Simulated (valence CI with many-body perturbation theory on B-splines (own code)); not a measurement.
# Ac66+: what the settings do

Calculated by valence CI with perturbative core correlation (CI+MBPT): five valence electrons over a frozen Dirac-Fock core [Ar], a basis of 6 s, 6 p, 5 d, 5 f, 1 g functions for each j, with the one-electron correlation potential Σ1, the two-electron term Σ2, the three-electron term Σ3, Breit, model QED; selected CI, second order for the rest, scaled by the run's own slope (own B-spline code, finite nucleus).

No measured spectrum was set against this ion. As an estimate, large intervals hold to a few tenths of a per cent, small ones and those within an open d or f shell to about a per cent. The list stops below the first excitations out of the core. Only levels of the ground parity were solved; by the run's estimate the other parity begins above the list, which can be wrong where configurations are misplaced.

The reference run has the lowest level (3d3/2^4 3d5/2) J=5/2 and an ionisation energy of 7597.50 eV. Its largest variational space holds 9997 state functions.

Levels are named by their leading jj configuration (3d3/2^4 stands for four electrons in 3d with j = 3/2), which in mixed levels can hold well under half, so a name can repeat and another be missing. Letters in brackets count levels of one name in rising energy.

Changed runs:
A. Breit term on → off; QED terms on → off
B. core polarisation of operators on → off
C. scale of Σ1 1 → 0; scale of Σ2 1 → 0; three-electron term on → off
D. start configuration 3d5 → 4d5 (bad on purpose)

Excitation energies of the reference run in cm⁻¹, and shifts in cm⁻¹:

| Level | Reference | A | B | C |
| --- | --- | --- | --- | --- |
| (3d3/2^3 3d5/2^2) J=5/2 [a] | 1247220 | +22205 | 0 | -13254 |
| (3d3/2^3 3d5/2^2) J=7/2 [a] | 1356410 | +33638 | 0 | -10899 |
| (3d3/2^3 3d5/2^2) J=11/2 | 1360850 | +56598 | 0 | -12711 |
| (3d3/2^3 3d5/2^2) J=3/2 [a] | 1383030 | +19316 | 0 | -8011 |
| (3d3/2^3 3d5/2^2) J=9/2 | 1427670 | +43156 | 0 | -10420 |
| (3d3/2^3 3d5/2^2) J=5/2 [b] | 1474000 | +32869 | 0 | -7617 |
| (3d3/2^3 3d5/2^2) J=7/2 [b] | 1514890 | +34154 | 0 | -6259 |
| (3d3/2^3 3d5/2^2) J=1/2 | 1530600 | +22748 | 0 | -5346 |
| (3d3/2^3 3d5/2^2) J=3/2 [b] | 1717880 | +16633 | 0 | -2672 |
| Ionisation energy (eV) | 7597.50 | +4.32 | 0 | -13.77 |

No effect on these energies: B.

Run D: It gave no result: the start configuration must fill the lowest shells above the core. The program said: "4d is not the lowest shell of its kind above the core".

Run times: 4 of the runs behind this needed 22 to 24 s of wall time each, on one thread of Arm Neoverse V1. The hosts were shared with other jobs.
